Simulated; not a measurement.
`C[CH2][Al]([CH3])[SH]` + H₂ → `C[CH2][AlH][CH3]` + H₂S at 600 K and 1 bar (hydrogenolysis of the Al–S bond).

Calculated with an electronic-structure code (gas phase, PBE0-D4/def2-TZVP geometries, no zero-point term in ΔE). CBS: MP2 limit from def2 TZ/QZ plus the TZ coupled-cluster correction, frozen cores. This one scheme is used for every species. Each species was taken in one conformer, which may not be the lowest.

```json
{"species": "`C[CH2][Al]([CH3])[SH]`", "CCSD(T)/CBS energy (Eh)": "-759.42988", "H − E (kJ/mol)": "366.2", "S (J/(mol·K))": "513.3"}
{"species": "H₂", "CCSD(T)/CBS energy (Eh)": "-1.17544", "H − E (kJ/mol)": "43.9", "S (J/(mol·K))": "150.8"}
{"species": "`C[CH2][AlH][CH3]`", "CCSD(T)/CBS energy (Eh)": "-361.58986", "H − E (kJ/mol)": "345.6", "S (J/(mol·K))": "459.1"}
{"species": "H₂S", "CCSD(T)/CBS energy (Eh)": "-398.97279", "H − E (kJ/mol)": "60.8", "S (J/(mol·K))": "230.9"}
```

H − E and S are ideal-gas, rigid-rotor, harmonic terms from PBE0-D4/def2-TZVP, for one conformer and one mirror image of each species. For small species the MP2-based limit differs from directly extrapolated CCSD(T) by up to some mEh (0.8 for H₂); such offsets cancel only in part. 1 Eh = 2625.50 kJ/mol, R = 8.31446 J/(mol·K).

Task: By hand: ΔE, ΔH, ΔS and ΔG.

Result: ΔE = (-361.58986) + (-398.97279) − (-759.42988) − (-1.17544) = 0.04267 Eh = 112.0 kJ/mol. Δ(H − E) = 345.6 + 60.8 − 366.2 − 43.9 = -3.7, so ΔH = 108.3 kJ/mol. ΔS = 459.1 + 230.9 − 513.3 − 150.8 = 25.9 J/(mol·K). ΔG = 108.3 − 600 × (25.9)/1000 = 92.8 kJ/mol.

Task: By hand: the equilibrium constant, and the temperature at which ΔG would vanish if ΔH and ΔS stayed fixed.

Result: log₁₀ K = −ΔG/(RT ln 10) = -8.1. ΔG = 0 at ΔH/ΔS = 4181 K, far beyond where these terms or the molecules hold.

ΔH outweighs TΔS. A doubt of 5 kJ/mol in ΔE shifts log₁₀ K by 0.4 here. Other conformers and mirror images would add mixing entropy, several J/(mol·K) or more a flexible species. Modes under 60 cm⁻¹, often nearly free rotors, make the harmonic entropy too high. These are equilibria of isolated gas molecules and say nothing of rates. Largest T1 diagnostic: 0.010 (customary marks: 0.02 for closed shells, 0.045 for open ones).

Wall-clock times of runs on species here (2 to 14 atoms): PBE0-D4/def2-TZVP relaxation (4 runs), 0.15 to 44 s each; PBE0-D4/def2-TZVP vibrational analysis (4 runs), 0.15 s to 2.2 min each. They ran on 2 to 4 threads of Intel Xeon 6975P-C or Intel Xeon at 2.8 GHz (where recorded). Some hosts were shared, and the program was a development build.
